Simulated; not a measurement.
Several starts with the same atoms were relaxed. CH5NSi2, drawn as [SiH3]C1=N[SiH2]1. Multiplicity 1 throughout.

Start A:

```xyz
9

Si    -1.5292    -0.0465    -0.0434
C      0.2487    -0.1448     0.4237
N      1.2048    -0.4588     1.3886
Si     1.8474     0.0946    -0.0522
H     -2.1323    -1.3844     0.0471
H     -1.6435     0.4527    -1.4217
H     -2.2244     0.8705     0.8717
H      2.0638     1.5453    -0.1543
H      2.1647    -0.9285    -1.0594
```
Charge 0, spin multiplicity 1.

Calculation: PBE/def2-TZVP, restricted.

```csv
,start,first stationary point,final structure,point group; torsions H5-Si1-C2-Si4 (°),ΔE (kcal/mol)
A,force-field geometry of the drawing,"first-order saddle (Cs; mode on H; against the end: another conformation, H–Si–C–Si torsions 0/85/120° against 59/85/180°)",same bonds,Cs; 59,0.0
B,torsions set: H5-Si1-C2-Si4 = 60 deg,minimum,same bonds,Cs; 59,0.0
C,torsions set: H5-Si1-C2-Si4 = 180 deg,minimum,same bonds,Cs; -180,0.0
D,torsions set: H5-Si1-C2-Si4 = 0 deg,"first-order saddle (Cs; mode on H; against the end: another conformation, H–Si–C–Si torsions 0/85/120° against 59/85/180°)",same bonds,Cs; 59,0.0
```

A symmetric start tends to keep its symmetry and may stop on a saddle point; such points were followed down their imaginary modes. ΔE is the electronic energy of the final structure above the lowest one found. Bonds are judged by distance (1.2 times the sum of covalent radii, 1.32 for bridging hydrogen, 1.5 where pieces are held stiffly; atoms across a flat four-ring of two O, N, S or halogen bridges, and doubly bridged s-block atoms, are not joined). These are local relaxations, not a global search. Ring puckers were sampled by these starts alone.
